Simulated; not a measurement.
Bonds to the group Y in adamantane-like cage (HSi)3(YSi)O6. Gas-phase values, no solvent. Each species was relaxed from one start; no search for lower structures was made at this level. Strings in code marks are SMILES.

Method: B3LYP-D3(BJ)/def2-SVP. All candidates: neutral, multiplicity 1. B3LYP has the VWN-RPA correlation part, as in Gaussian.

```yaml
HOMO–LUMO gap: 7.19 eV
LUMO: -1.02 eV
dipole_moment: 1.29 D
```

Q: Which member has these values?
A. adamantane-like cage (HSi)3(methylSi)O6
B. adamantane-like cage (HSi)3(phenylSi)O6
C. adamantane-like cage (HSi)3(vinylSi)O6
D. adamantane-like cage (HSi)3(isopropylSi)O6

A: C, adamantane-like cage (HSi)3(vinylSi)O6. The others give adamantane-like cage (HSi)3(phenylSi)O6: 6.23 eV, -1.10 eV, 1.66 D; adamantane-like cage (HSi)3(isopropylSi)O6: 9.29 eV, 0.85 eV, 1.22 D; adamantane-like cage (HSi)3(methylSi)O6: 9.72 eV, 0.91 eV, 1.20 D
